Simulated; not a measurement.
Task: Species: Fr III. Configuration: [Hg] 6p5. All-electron calculation, Dirac Kohn-Sham, PBEsol, spin-unpolarised, spherical densities, finite nucleus; open shells are shared between the two j in proportion to 2j + 1; Fermi nuclear charge, rms radius 5.6951 fm. Program: a radial shooting solver on a logarithmic mesh with Libxc functionals. Some entries of the table are withheld. Estimate them.

orbital     occ.  eigenvalue (hartree)  <r^2> (bohr^2)
1s1/2          2             -3714.762       0.0003059
2s1/2          2             -679.4560        0.004548
2p1/2          2                   (1)        0.003166
2p3/2          4                   (2)        0.004338
3s1/2          2             -168.0153         0.02941
3p1/2          2             -156.5755         0.02655
3p3/2          4             -132.3361         0.03277
3d3/2          4             -113.6602         0.02478
3d5/2          6             -108.6066         0.02645
4s1/2          2             -41.07399          0.1386
4p1/2          2             -35.99455          0.1392
4p3/2          4             -29.85894          0.1685
4d3/2          4             -21.61310             (3)
4d5/2          6             -20.47116             (4)
4f5/2          6              -9.68775          0.1839
4f7/2          8              -9.40768          0.1892
5s1/2          2              -8.69931          0.6303
5p1/2          2                   (5)          0.6998
5p3/2          4                   (6)          0.8540
5d3/2          4              -2.80535           1.176
5d5/2          6              -2.62197           1.253
6s1/2          2              -1.60589           3.375
6p1/2    1.66667              -1.12338           4.403
6p3/2    3.33333              -0.93655           5.514

Result: 
(1) 2p1/2 eigenvalue (hartree): -654.4858
(2) 2p3/2 eigenvalue (hartree): -547.6471
(3) 4d3/2 <r^2> (bohr^2): 0.1711
(4) 4d5/2 <r^2> (bohr^2): 0.1808
(5) 5p1/2 eigenvalue (hartree): -6.82940
(6) 5p3/2 eigenvalue (hartree): -5.51069

The run behind this took 0.2 s on one thread (processor not recorded).
